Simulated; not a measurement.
Spin states of VS, started linear. Each multiplicity (2, 4, 6) was relaxed separately from this start (or a copy with other small noise):

```xyz
2

V     -0.0336    -0.0038    -1.1635
S      0.0336     0.0038     1.1635
```

Charge 0. Energies are electronic, without zero-point terms. Only these multiplicities were tried. The multiplicity alone is fixed; the spatial state is the one that the search reached.

Results with r2SCAN/def2-TZVP (unrestricted):

```csv
state,ΔE (kcal/mol),<S²>,point group,bonding,Hessian
doublet,17.6,1.71,C∞v,same bonds,minimum
quartet,0.0,3.93,C∞v,same bonds,minimum
sextet,36.3,8.78,C∞v,same bonds,minimum
```

- doublet: Distances (Å): V1–S2 2.018.
- quartet: Distances (Å): V1–S2 2.052.
- sextet: Bond lengths (Å): V1–S2 2.301.

doublet: <S²> is 1.71 against 0.75 for a pure state, so the energy is that of a mixture of spin states.
quartet: <S²> is 3.93 against 3.75 for a pure state.
